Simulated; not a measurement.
The numbers below are computed, except where a source is named.
All-electron atom: S4+ in [Ne] 3s2 3p(up 0, down 0).

Code: a radial shooting solver on a logarithmic mesh with Libxc functionals. Model: non-relativistic Kohn-Sham, r2SCAN, spin-polarised, spherical densities, point nucleus; meta-GGA in the generalised Kohn-Sham scheme.

Energy parts (eV):
part                      energy
total                 -10716.351
kinetic                10705.241
electron-nucleus      -24784.507
Hartree                 4015.160
exchange-correlation    -652.246

Orbitals (lengths in bohr, moments of r in powers of bohr; <r^-3> diverges for s and p1/2; r(max) is where P^2 peaks; r(90%) holds 90 % of the orbital's charge):
orbital  occ.  eigenvalue (eV)  r(90%)   r(max)  <r^-3>      <r^4>
1s          2        -2472.896   0.174  0.06373       -  0.0004185
2s          2        -274.6632   0.746   0.3887       -     0.1319
2p          6        -218.8602   0.730   0.3259   81.25     0.1236
3s          2         -65.9717    2.17    1.317       -      9.374
3p          0         -53.0542    2.35    1.395   9.487      12.72

The highest occupied level is 3s at -65.972 eV. The density falls to 0.001 e/bohr^3 at r = 2.81 bohr. The electron density at the nucleus is 2680 e/bohr^3.

Run time: the calculation behind this took 0.13 s of wall time on one thread (processor not recorded).
